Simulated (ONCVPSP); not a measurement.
## radium, ONCV: configuration errors across variants

Ra, optimised norm-conserving Vanderbilt (ONCV), made with ONCVPSP 4.0.1 (LDA (Perdew-Zunger), scalar-relativistic). Core [Xe] 4f14 5d10 6s2, reference 6p6 7s2. Waves: 7s: rc 3.70 bohr, ncon 4, nbas 7, qcut 1.4 1/bohr, 2 projectors, debl 3.2 Ha; 6p: rc 3.05 bohr, ncon 3, nbas 8, qcut 3.6 1/bohr, 3 projectors, debl 3.8 Ha; d scattering state at 0.23 Ha: rc 3.75 bohr, ncon 5, nbas 9, qcut 2.4 1/bohr, 1 projector. Local part: polynomial inside 2.50 bohr (lpopt 5, dvloc0 0 Ha). Core correction: none.

In the d channel the program set the typed energies aside and used 0.050 Ha.

All-electron excitation energies from the reference (eV): (1) 6p6 7s1 5.646; (2) 6p6 7s1.5 2.255; (3) 6p6 7s1 7p1 2.445.

A true bound ghost makes a file unfit for plane-wave use even where its test errors are small: the radial tests pick states by their node count and pass the ghost by.

Errors AE − PS in meV (a dash: test not solved or not reliable):

```
     change   (1)   (2)  (3)  bound ghosts  GHOST(+) flags above zero
       base  +4.0  +0.8  +24          none                       s, p
d: qcut 1.8  +4.0  +0.8  +24          none                       s, p
 p: nproj 1  +4.0  +0.8  +47          none                          s
```

(1) Give the same row for: local potential polynomial inside 2.15 bohr (lpopt 5, dvloc0 0 Ha).

Answers

(1) +0.6, -0.2, +28; bound ghosts: s; GHOST(+) flags above zero: s, p.

Time and hardware: 4 timed runs behind this took 3.1 to 4.1 s of wall time each, on one thread (processor not recorded).
